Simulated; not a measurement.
A set of 12 reactions (group exchange), with CCSD(T)/CBS values in kJ/mol:

| reaction | ΔE |
| --- | --- |
| `N#[C][In]([Cl])[Cl]` + `BF` → `N#CBF` + `[Cl][InH][Cl]` | -22.7 |
| `CC[SiH2][SnH3]` + `C#CCCS` → `SC[CH2][SnH3]` + `C#C[SiH2]CC` | -7.9 |
| `BO[SiH](C)Br` + `C/C=C\F` → `C[SiH2]Br` + `BO/C(F)=C/C` | 160.9 |
| `N[SiH](F)CO` + `B/C=C/CC` → `B/C=C\[SiH](N)F` + `CCCO` | 1.0 |
| `C[N](C)[AlH][F]` + `N[SiH2]NCO` → `N[SiH2][NH][AlH][F]` + `CN(C)CO` | -29.4 |
| `B/C(C)=C/C` + `[F][GeH]` → `[CH3][Ge][F]` + `B/C=C/C` | -52.9 |
| `C=C1CC1[SiH3]` + `C[SiH](O)F` → `C[SiH](O)[SiH3]` + `C=C1CC1F` | 268.5 |
| `[CH3][Sn]([F])([F])[C]#N` + `CCC(C)O` → `CCCC(C)O` + `N#[C][SnH]([F])[F]` | 55.8 |
| `CCS[SiH3]` + `C[O][InH][CH3]` → `[CH3][InH][O][SiH3]` + `CCSC` | -112.2 |
| `C[SiH](N)[GaH2]` + `C1=NC1` → `[GaH2][C]1=NC1` + `C[SiH2]N` | -14.7 |
| `OBBS` + `CB[SiH3]` → `CB([SiH3])BS` + `BO` | -23.6 |
| `O=COB(O)S` + `CC` → `CCB(O)S` + `O=CO` | 102.2 |

Calculated with an electronic-structure code (gas phase, PBE0-D4/def2-TZVP geometries, no zero-point term in ΔE). CBS: MP2 limit from def2 TZ/QZ plus the TZ coupled-cluster correction, frozen cores. This one scheme is used for every species. Double bonds are as drawn, so ΔE can hold a change between cis and trans. DFT in def2-TZVPP. B3LYP here is the variant with VWN-RPA as its local correlation; programs differ in this. def2 core potentials past Kr. For Br, Ga, Ge, In, Sn outer-core shells are correlated without core-valence functions, which leaves a few kJ/mol of doubt a bond. Scalar relativity is left out up to krypton. Each species was taken in one conformer, which may not be the lowest.

Task: Give the mean, mean absolute and largest difference (level minus CCSD(T)/CBS, kJ/mol) for: PBE-D4, r2SCAN-D4, PBE0-D4, ωB97M-V, B2PLYP, PBE, r2SCAN, B3LYP, HF/def2-TZVPP, HF/def2-QZVPP, MP2/def2-QZVPP, SCS-MP2/def2-QZVPP, MP2/CBS(def2), CCSD/CBS(def2). (Best estimate.)

Result: The calculation gave: 
```tsv
level	mean	mean absolute	largest
PBE-D4	-1.8	12.9	-36.0
r2SCAN-D4	-1.8	6.1	-14.8
PBE0-D4	-1.0	9.8	-24.9
ωB97M-V	-0.6	3.5	-6.9
B2PLYP	-0.2	3.1	-5.6
PBE	-2.2	12.5	-37.6
r2SCAN	-1.9	6.1	-15.3
B3LYP	-0.7	6.8	-17.6
HF/def2-TZVPP	0.1	4.9	13.7
HF/def2-QZVPP	0.2	5.6	14.1
MP2/def2-QZVPP	0.8	4.6	19.4
SCS-MP2/def2-QZVPP	0.3	3.9	12.5
MP2/CBS(def2)	1.0	4.8	20.3
CCSD/CBS(def2)	0.2	1.1	2.4
```

The largest T1 diagnostic in the set is 0.016, for `O=CO` (customary mark 0.02).

CCSD(T)/CBS is a level of theory with its own doubt, and the functionals carry their triple-zeta basis error, so these figures describe this set and don't rank the functionals.

Wall times of runs on species here (3 to 18 atoms): PBE-D4/def2-TZVPP single point (48 runs), 0.4 to 8.1 s each on 2 to 4 threads, plus one NVIDIA H100 GPU for 2 of the runs; B97M-V/def2-TZVPP single point (36 runs), 1.1 to 28 s each on 2 to 4 threads, plus one NVIDIA H100 GPU for one of the runs; PBE0-D4/def2-TZVP relaxation (48 runs), 1.9 s to 2 min each on 2 to 4 threads, plus one NVIDIA H100 GPU for 4 of the runs; PBE0-D4/def2-TZVP vibrational analysis (35 runs), 2.1 s to 6.6 min each on 2 to 4 threads, plus one NVIDIA H100 GPU for 2 of the runs. They ran on various AMD EPYC, Arm Neoverse and Intel Xeon processors (where recorded). Some hosts and some GPUs were shared, and the program was a development build.
